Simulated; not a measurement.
Two members of one family (Series GaMe2X), computed with an electronic-structure code in the gas phase. Binding counts from free atoms in the multiplicity of their measured ground term, without zero-point energy. A dash marks a value that wasn't run or was left out as unsound. The structures are stationary points that may keep the symmetry of their start. Remarks come from the PBE and PBE0 runs and from stability tests at other levels; not every state was tested. HOMO above LUMO (over both spins in singlets and doublets, within one spin in higher multiplets; at PBE or PBE0), or a gap under 0.15 eV within one spin, warns that the state may not be the lowest or that an electron is smeared out.

First: GaMe2(OH) (singlet, charge 0, PBE0-D4/def2-SVP geometry).

```xyz
11

Ga   -0.270   -0.204    0.025
C     1.116   -1.277   -0.848
H     1.941   -0.668   -1.245
H     0.672   -1.861   -1.667
H     1.533   -1.993   -0.122
C    -0.204    1.669    0.622
H     0.584    1.795    1.383
H    -1.157    2.010    1.051
H     0.054    2.327   -0.223
O    -1.781   -1.139    0.290
H    -2.488   -0.659    0.733
```

```json
{"level": "PBE-D4/def2-SVP", "HOMO (eV)": "-6.27", "LUMO (eV)": "-0.86", "gap (eV)": "5.41", "vertical IE (eV)": "–", "vertical triplet (eV)": "–", "binding per atom (eV)": "3.74"}
{"level": "PBE-D4/def2-TZVP", "HOMO (eV)": "-6.43", "LUMO (eV)": "-1.01", "gap (eV)": "5.42", "vertical IE (eV)": "9.45", "vertical triplet (eV)": "5.29", "binding per atom (eV)": "3.73"}
{"level": "r2SCAN-D4/def2-TZVP", "HOMO (eV)": "-6.70", "LUMO (eV)": "-0.72", "gap (eV)": "5.98", "vertical IE (eV)": "9.55", "vertical triplet (eV)": "5.37", "binding per atom (eV)": "3.70"}
{"level": "PBE0-D4/def2-TZVP", "HOMO (eV)": "-7.71", "LUMO (eV)": "-0.20", "gap (eV)": "7.51", "vertical IE (eV)": "9.76", "vertical triplet (eV)": "5.64", "binding per atom (eV)": "3.68"}
{"level": "LC-ωPBE/def2-TZVP", "HOMO (eV)": "-10.43", "LUMO (eV)": "1.89", "gap (eV)": "12.33", "vertical IE (eV)": "–", "vertical triplet (eV)": "–", "binding per atom (eV)": "3.69"}
```

Remarks: gap within one spin near zero at PBE or PBE0 (triplet).

Second: GaMe2(CCH) (singlet, charge 0, PBE0-D4/def2-SVP geometry).

```xyz
12

Ga   -0.034    0.015   -0.050
C     0.993    0.620   -1.610
H     0.760    1.674   -1.830
H     0.719    0.039   -2.506
H     2.076    0.529   -1.448
C    -1.990   -0.122   -0.014
H    -2.326   -0.898   -0.721
H    -2.454    0.824   -0.335
H    -2.364   -0.379    0.986
C     0.942   -0.473    1.543
C     1.565   -0.779    2.549
H     2.113   -1.049    3.435
```

Task: Estimate how these quantities change from the first to the second (second minus first).

Result: 
```
              level  Δ HOMO (eV)  Δ LUMO (eV)  Δ gap (eV)  Δ vertical IE (eV)  Δ vertical triplet (eV)  Δ binding per atom (eV)
    PBE-D4/def2-SVP         0.11        -1.10       -1.21                   –                        –                     0.34
   PBE-D4/def2-TZVP         0.15        -1.05       -1.20               -0.46                    -1.16                     0.33
r2SCAN-D4/def2-TZVP         0.19        -1.11       -1.30                   –                    -1.18                     0.30
  PBE0-D4/def2-TZVP         0.26        -1.03       -1.29               -0.44                    -1.12                     0.32
  LC-ωPBE/def2-TZVP         0.26        -1.03       -1.28                   –                        –                     0.29
```

Wall times with 11 to 12 atoms in the input: PBE-D4/def2-SVP single point (2 runs), 0.55 to 1.2 s each; LC-wPBE/def2-TZVP single point (2 runs), 1.1 to 3.1 s each; PBE-D4/def2-TZVP single point (6 runs), 0.9 to 4.1 s each; PBE0-D4/def2-TZVP single point (6 runs), 1.1 to 19 s each; r2SCAN-D4/def2-TZVP single point (5 runs), 1.6 to 16 s each; PBE0-D4/def2-SVP relaxation (2 runs), 9 to 27 s each. They ran on 4 threads of Intel Xeon 6975P-C or Intel Xeon Platinum 8259CL. Launch command of the longest: `dft run in.yaml --threads 4 --pin off --events-out ev --progress --plain --max-ram 3916MiB`. The times give a sense of scale, and aren't a controlled comparison. The hosts were shared with other jobs. The program was a development build.
